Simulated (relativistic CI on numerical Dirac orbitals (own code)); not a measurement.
One change at a time: Cf⁵³⁺

Base calculation: Dirac-Coulomb-Breit CI, orbitals from a KLI potential per configuration, QED by a radiative potential, unscaled Slater integrals.

CI space (outside the closed core [Ar] 3d10): 4s2 4p6 4d9, 4s2 4p6 4d8 4f, 4s2 4p5 4d10, 4s2 4p5 4d9 4f, 4s 4p6 4d10, 4s 4p6 4d9 4f, 4s2 4p6 4d8 5s, 4s2 4p6 4d7 4f 5s, 4s2 4p6 4d8 5p, 4s2 4p6 4d8 5d, 4s2 4p5 4d9 5s. Double excitations out of closed p, d and f shells are left out; levels of such configurations are missing from the list, as are those of other unlisted configurations, and high levels can miss mixing partners.

Variants: (1) P86 correlation estimate; (2) Breit term removed; (3) only the first 3 configurations. Shifts of the energy above 4s2 4p6 4d9 2D_5/2, in eV, for the lowest level and the first level of each name with at least 55 % of one term (blank where a level changes its place among those of its configuration and J or its character, or is not in the variant):

```json
{"Level": "4s2 4p6 4d9 2D_5/2", "Base": "0.000", "Δ(1)": "0.000", "Δ(2)": "0.000", "Δ(3)": "0.000"}
{"Level": "4s2 4p6 4d9 2D_3/2", "Base": "76.433", "Δ(1)": "-0.002", "Δ(2)": "+1.209", "Δ(3)": "-0.307"}
{"Level": "4s2 4p6 4d8 4f 4I°_15/2", "Base": "333.174", "Δ(1)": "+2.452", "Δ(2)": "+2.283", "Δ(3)": "-1.990"}
{"Level": "4s2 4p6 4d8 4f 4H°_13/2", "Base": "336.603", "Δ(1)": "+2.452", "Δ(2)": "+2.116", "Δ(3)": "-1.926"}
{"Level": "4s2 4p6 4d8 4f 4F°_3/2", "Base": "380.882", "Δ(1)": "+2.444", "Δ(2)": "+1.994", "Δ(3)": "-1.965"}
{"Level": "4s2 4p6 4d8 4f 4I°_11/2", "Base": "388.135", "Δ(1)": "+2.452", "Δ(2)": "+2.581", "Δ(3)": "-1.983"}
{"Level": "4s2 4p6 4d8 4f 2K°_13/2", "Base": "391.611", "Δ(1)": "+2.452", "Δ(2)": "+2.881", "Δ(3)": "-1.989"}
{"Level": "4s2 4p6 4d8 4f 2I°_11/2", "Base": "404.496", "Δ(1)": "+2.452", "Δ(2)": "+2.558", "Δ(3)": "-1.977"}
{"Level": "4s2 4p6 4d8 4f 4I°_13/2", "Base": "409.679", "Δ(1)": "+2.452", "Δ(2)": "+3.375", "Δ(3)": "-1.976"}
{"Level": "4s2 4p6 4d8 4f 2K°_15/2", "Base": "413.560", "Δ(1)": "+2.452", "Δ(2)": "+3.715", "Δ(3)": "-1.990"}
```

At this charge energies of transitions that change n are usually good to better than 1 %, and those within a shell (Δn = 0) to a few per cent.

Ionisation energy from the two ground configurations alone: base 3260.97 eV; P86 correlation estimate 3263.33 eV; Breit term removed 3263.3 eV. The NIST ASD value (theoretical) is 3261 eV.

LS names give the leading component of a level, which can be under half, so a name can repeat, a term be missing and a line seem to break the LS rules.

Run times: 4 timed runs behind this took 0.17 to 0.55 s of wall time each, on one thread of Arm Neoverse V1 or Intel Xeon 6975P-C (Granite Rapids). The hosts were shared, so the times are rough.
